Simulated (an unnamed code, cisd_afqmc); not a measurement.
System: SiHI, charge 0, singlet. Like other halosilylenes, it has a singlet ground state; no result for the triplet is given here. SiHI (SMILES I[SiH]).
B3LYP-D3(BJ)/def2-TZVP minimum from the unnamed code:
```
Si
H 1 1.5224
I 1 2.4896 2 93.26
```
Charge 0, spin multiplicity 1.

Total energies in def2-SVP, 12 correlated electrons, 14 frozen orbitals. Radicals and triplets start from unrestricted determinants; spin-orbit coupling is neglected. Correlated methods leave the cores frozen (noble-gas shells, and filled d and f shells in the p block). Past Kr the def2 sets carry scalar-relativistic core potentials. AFQMC is phaseless with a CISD trial state; ± is one standard error, without the phaseless bias. Outlying blocks are dropped, and bars are widened where a walk drifts. Over all cases where full CI ran beside it in this data, AFQMC minus full CI had a median of +0.1 mEh and passed +0.4 mEh in a tenth of the cases. Spin-orbit terms, left out, reach several kcal/mol for Br and I, and more for heavier atoms. The restricted determinant of HISi ([SiH]I, singlet) is unstable towards broken spin symmetry in at least one set run.

```csv
method,program,energy (Eh),minus CCSDTQ (mEh)
HF,unnamed code,-586.05898,213.19
MP2,unnamed code,-586.23564,36.53
CCSD,unnamed code,-586.26484,7.33
CCSD(T),unnamed code,-586.27080,1.37
CCSDT(Q),unnamed code,-586.27220,-0.03
CCSDTQ,unnamed code,-586.27217,0.00
AFQMC/CISD,cisd_afqmc,-586.2723 ± 0.0004,-0.1 ± 0.4
```

Rough core times of the unnamed code's runs on a shared machine: CCSD(T) under 20 s, CCSDT(Q) 20 s, CCSDTQ 9 min.
